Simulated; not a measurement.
C3H6BCl can be A, `ClC1BCC1`, or B, `C=CB(C)Cl`.

Computed with an electronic-structure code on PBE0-D4/def2-TZVP structures; ΔE is electronic, products minus reactants. CCSD(T)/CBS adds triple-zeta CCSD(T) − MP2 to the extrapolated MP2 energy (def2 sets, frozen cores). DFT in def2-TZVPP. B3LYP here is the variant with VWN-RPA as its local correlation; programs differ in this. Each species was taken in one conformer, which may not be the lowest. Close contacts that the SMILES don't draw, and that count in the energies: B···Cl 2.26 Å in `ClC1BCC1`.

Task: Which is lower in electronic energy at CCSD(T)/CBS, and by how much? (An estimate is asked.)

Result: Computed: B, by 208.7 kJ/mol.

Task: Give E(B) − E(A) in kJ/mol with ωB97M-V, PBE0-D4, B2PLYP, MP2/def2-TZVPP, PBE-D4, HF/def2-TZVPP, B3LYP. (An estimate is asked.)

Result: The calculation gave: ωB97M-V -202.1, PBE0-D4 -192.9, B2PLYP -218.8, MP2/def2-TZVPP -203.6, PBE-D4 -194.1, HF/def2-TZVPP -242.1, B3LYP -224.1. None reverses the order clearly.

Largest T1 diagnostic: 0.011.

The D4 term adds +3.1 kJ/mol with B3LYP and +1.3 kJ/mol with PBE0; it sums over pairs of atoms, weighted by their polarisabilities, and B3LYP, whose exchange is more repulsive, gets the larger term. In def2-TZVPP, CCSD(T) changes the Hartree–Fock value by +32.7 kJ/mol (the triples alone add +2.8 kJ/mol) and MP2 changes it by +38.4 kJ/mol.

Wall-clock times of runs on species here (11 atoms): PBE-D4/def2-TZVPP single point (2 runs), 2 to 2.1 s each; B97M-V/def2-TZVPP single point, 8 s; PBE0-D4/def2-TZVP relaxation (2 runs), 24 to 82 s each; PBE0-D4/def2-TZVP vibrational analysis, 2 min. They ran on 4 threads of Arm Neoverse V2. The hosts were shared, so the times are rough. The program was a development build.
